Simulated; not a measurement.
Series GeHMe2X: PBE-D4/def2-TZVP single points on relaxed structures, gas phase. Binding counts from free atoms in the multiplicity of their measured ground term, without zero-point energy. The structures are stationary points that may keep the symmetry of their start. Remarks come from the PBE and PBE0 runs and from stability tests at other levels; not every state was tested. HOMO above LUMO (over both spins), or a gap under 0.08 eV within one spin, warns that the state may not be the lowest or that an electron is smeared out.

```csv
species,atoms,state,geometry,HOMO (eV),LUMO (eV),gap (eV),vertical IE (eV),vertical triplet (eV),binding per atom (eV),point group (within 0.1 Å),remarks
GeHMe2Cl (C2H7ClGe),11,singlet,PBE0-D4/def2-SVP,-6.94,-0.44,6.50,9.95,6.45,3.62,Cs,"gap within one spin near zero (+1 doublet), gap within one spin near zero (triplet)"
GeHMe2(NCO) (C3H7GeNO),13,singlet,PBE-D4/def2-SVP,-6.64,-0.11,6.53,9.57,6.21,4.23,Cs,–
GeHMe2(OiPr) (C5H14GeO),21,singlet,PBE0-D4/def2-SVP,-5.79,0.30,6.09,8.72,6.23,3.98,C1,–
```

(1) Estimate the rows for GeHMe2(NHEt) (C4H13GeN) (singlet, r2SCAN-D4/def2-SVP geometry).

(1) 
```tsv
species	atoms	state	geometry	HOMO (eV)	LUMO (eV)	gap (eV)	vertical IE (eV)	vertical triplet (eV)	binding per atom (eV)	point group (within 0.1 Å)
GeHMe2(NHEt) (C4H13GeN)	19	singlet	r2SCAN-D4/def2-SVP	-4.97	0.16	5.12	8.05	5.31	3.85	C1
```

The gap (eV) runs from 5.12 (GeHMe2(NHEt)) to 6.53 (GeHMe2(NCO)). The vertical IE (eV) runs from 8.05 (GeHMe2(NHEt)) to 9.95 (GeHMe2Cl). The vertical triplet (eV) runs from 5.31 (GeHMe2(NHEt)) to 6.45 (GeHMe2Cl).

Time and hardware: 20 of the runs behind this (inputs of 11 to 21 atoms) needed 3 to 39 s of wall time each (median 9.5 s), on 2 to 4 threads of various AMD EPYC, Arm Neoverse and Intel Xeon processors, plus one NVIDIA H100 GPU for 5 of the runs. The hosts and some GPUs were shared with other jobs. The program was a development build.
